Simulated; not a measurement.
Reactions of `N[BH][GeH]([OH])[F]`.

Isolated molecules relaxed with PBE0-D4/def2-TZVP; ΔE leaves out vibrations. CBS: MP2 limit from def2 TZ/QZ plus the TZ coupled-cluster correction, frozen cores. This one scheme is used for every species. DFT in def2-TZVPP. For Ge outer-core shells are correlated without core-valence functions, which leaves a few kJ/mol of doubt a bond. Scalar relativity is left out up to krypton. Each species was taken in one conformer, which may not be the lowest.

| reaction | PBE0-D4 (kJ/mol) | HF/CBS(def2) (kJ/mol) | PBE-D4 (kJ/mol) |
| --- | --- | --- | --- |
| `N[BH][GeH]([OH])[F]` + H₂S → `[OH][GeH]([F])[SH]` + `BN` | -48 | -65 | -44 |
| `N[BH][GeH]([OH])[F]` + `CO[SiH2][SiH3]` → `C[O][GeH]([OH])[F]` + `NB[SiH2][SiH3]` | 43 | 48 | 42 |
| `N[BH][GeH]([OH])[F]` + NH₃ → `[NH2][GeH]([OH])[F]` + `BN` | -14 | -46 | -7 |
| `N[BH][GeH]([OH])[F]` + `CCCCN` → `N[CH2][GeH]([OH])[F]` + `CCCBN` | -6 | -18 | -3 |
| `N[BH][GeH]([OH])[F]` + NH₃ → `NBN` + `[OH][GeH2][F]` | -81 | -110 | -74 |
| `N[BH][GeH]([OH])[F]` + `FCS[SiH3]` → `[OH][GeH]([F])[S][SiH3]` + `NBCF` | -105 | -123 | -97 |

Question: Give the CCSD(T)/CBS values in the same order. (An estimate is asked.)

Answer: The calculation gave: -46, 48, -19, -8, -78, -106 kJ/mol.

Largest T1 diagnostic: 0.014, for `NB[SiH2][SiH3]`.

Wall times of runs on species here (3 to 16 atoms): PBE-D4/def2-TZVPP single point (17 runs), 0.2 to 3.4 s each; PBE0-D4/def2-TZVP vibrational analysis (10 runs), 2.9 s to 2.9 min each. They ran on 2 to 4 threads of various AMD EPYC, Arm Neoverse and Intel Xeon processors (where recorded). Some hosts were shared, so the times are rough. The program was a development build.
